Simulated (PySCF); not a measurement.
Vertical excitations of a molecule C₆H₆O from TDDFT-PBE/def2-SVPD in PySCF, as energy in eV (oscillator strength): 5.17 (0.047), 5.30 (0.003), 5.50 (0.025), 5.81 (0.005), 5.91 (0.017), 5.99 (0.040), 6.18 (0.021), 6.23 (0.002), 6.47 (0.009), 6.60 (0.002). Lowest triplet (TDA): 3.89 eV. Geometry: B3LYP-D3(BJ)/def2-SVP. Other conformers were not sampled.

Q: Pick the molecule that these values belong to.
A) C#CCC1=COC1
B) C#C[C@H]1COC1=C
C) C#C[C@@H]1CC=CO1
D) O=C1C=CC=CC1

A: A, C#CCC1=COC1
